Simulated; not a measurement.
A set of 12 reactions (hydrogenolysis), with CCSD(T)/CBS values in kJ/mol:

| reaction | ΔE |
| --- | --- |
| `[NH2][Ga]([SiH3])[BH]F` + H₂ → `[NH2][GaH][SiH3]` + `BF` | -43.0 |
| `[NH2][GeH]([OH])[SbH2]` + H₂ → `[SbH3]` + `[NH2][GeH2][OH]` | 32.9 |
| `F[SiH](S)[O][GeH3]` + H₂ → `S[SiH2][O][GeH3]` + H–F | 128.5 |
| `CB[SiH](C)S` + H₂ → `CB[SiH2]C` + H₂S | 43.1 |
| `B[Si](C)(C)S` + H₂ → `B[SiH](C)C` + H₂S | 70.3 |
| `C=[C](F)[GaH][AlH2]` + H₂ → `C=[C](F)[GaH2]` + `[AlH3]` | 12.2 |
| `[BH2][GaH][CH2]CCl` + H₂ → `[BH2][GaH][CH3]` + `CCl` | -48.6 |
| `BC(Cl)BN` + H₂ → `BCBN` + HCl | -91.9 |
| `B[SiH](Br)C=O` + H₂ → `B[SiH2]Br` + `C=O` | -32.6 |
| `NC(N)(N)S` + H₂ → `NC(N)N` + H₂S | -46.1 |
| `FC1=CC(F)C1(F)F` + H₂ → `FC1=C[C@H](F)[C@H]1F` + H–F | -80.9 |
| `O[SiH2][SiH](O)O` + H₂ → `O[SiH](O)[SiH3]` + H₂O | 56.9 |

Calculated with an electronic-structure code (gas phase, PBE0-D4/def2-TZVP geometries, no zero-point term in ΔE). CCSD(T)/CBS is the MP2 limit (def2-TZVPP, def2-QZVPP) plus CCSD(T) − MP2 in def2-TZVPP, frozen cores. This one scheme is used for every species. DFT in def2-TZVPP. B3LYP here is the variant with VWN-RPA as its local correlation; programs differ in this. def2 core potentials past Kr. For Br, Ga, Ge, Sb outer-core shells are correlated without core-valence functions, which leaves a few kJ/mol of doubt a bond. Scalar relativity is left out up to krypton. Each species was taken in one conformer, which may not be the lowest. Close contacts that the SMILES don't draw, and that count in the energies: S···B 2.12 Å in `CB[SiH](C)S`; S···B 2.08 Å in `B[Si](C)(C)S`; Cl···Ga 2.80 Å in `[BH2][GaH][CH2]CCl`.

Problem. Give the mean, mean absolute and largest difference (level minus CCSD(T)/CBS, kJ/mol) for: PBE-D4, PBE0-D4, B3LYP-D4, ωB97M-V, PBE, r2SCAN, B3LYP, CCSD/def2-TZVPP, CCSD(T)/def2-TZVPP, HF/def2-QZVPP, MP2/def2-QZVPP, SCS-MP2/def2-QZVPP, MP2/CBS(def2), CCSD/CBS(def2). (An estimate is asked.)

Solution. Computed: 
```csv
level,mean,mean absolute,largest
PBE-D4,10.1,11.5,30.6
PBE0-D4,2.8,5.2,17.7
B3LYP-D4,0.9,3.4,11.2
ωB97M-V,0.5,4.0,13.5
PBE,4.2,7.8,21.1
r2SCAN,6.2,6.6,19.6
B3LYP,-8.7,10.6,-21.8
CCSD/def2-TZVPP,-9.1,9.3,-18.9
CCSD(T)/def2-TZVPP,-2.5,3.2,-8.5
HF/def2-QZVPP,-31.0,32.6,-79.4
MP2/def2-QZVPP,5.2,6.6,17.8
SCS-MP2/def2-QZVPP,-2.1,3.5,-8.1
MP2/CBS(def2),6.4,7.6,19.8
CCSD/CBS(def2),-6.6,6.6,-15.0
```

The largest T1 diagnostic in the set is 0.015, for `C=O` (customary mark 0.02).

CCSD(T)/CBS is a level of theory with its own doubt, and the functionals carry their triple-zeta basis error, so these figures describe this set and don't rank the functionals.

Wall times of runs on species here (2 to 14 atoms): PBE-D4/def2-TZVPP single point (34 runs), 0.1 to 4.4 s each on 2 to 4 threads; B3LYP-D4/def2-TZVPP single point (34 runs), 0.1 to 9 s each on 2 to 4 threads; B97M-V/def2-TZVPP single point (32 runs), 0.15 to 75 s each on 2 to 4 threads; wB97M-V/def2-TZVPP single point (34 runs), 0.15 to 20 s each on 2 to 4 threads; PBE0-D4/def2-TZVP relaxation (34 runs), 0.15 s to 3.1 min each on 2 to 4 threads, plus one NVIDIA H100 GPU for one of the runs; PBE0-D4/def2-TZVP vibrational analysis (32 runs), 0.15 s to 4.5 min each on 2 to 4 threads, plus one NVIDIA H100 GPU for one of the runs. They ran on various AMD EPYC, Arm Neoverse and Intel Xeon processors (where recorded). Some hosts and some GPUs were shared, and the program was a development build.
